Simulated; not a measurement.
input.yaml

```yaml
crystal:
  periodic: [false, false, false]
  atoms:
    - { symbol: B, position_ang: [-0.036779, -0.433015, -0.173393] }
    - { symbol: H, position_ang: [-0.04587, -0.73312, 0.991772] }
    - { symbol: O, position_ang: [1.115294, -0.395129, -0.88697] }
    - { symbol: H, position_ang: [1.888438, -0.600748, -0.360714] }
    - { symbol: O, position_ang: [-1.187194, -0.207133, -0.852006] }
    - { symbol: H, position_ang: [-1.971023, -0.277374, -0.303162] }
    - { symbol: S, position_ang: [-0.191819, 2.29395, 1.288923] }
    - { symbol: H, position_ang: [1.047208, 2.629276, 1.700317] }
    - { symbol: H, position_ang: [-0.037956, 0.989894, 1.701934] }
basis:
  gaussian: { orbitals: def2-SVP }
hamiltonian:
  xc: pbe0
relax:
  f_tol: 0.03
  max_steps: 50
```

Command:

```bash
$ dft run input.yaml --threads 2 --pin off --max-ram 3072MiB --backend cpu --events-out ev --progress --plain --runs-dir out
```

Hardware: 2 threads of Arm Neoverse V2 (shared host).

Roughly how long does this run take, and how much memory?

68 s, with a peak of 0.16 GiB, for 46 ionic steps.
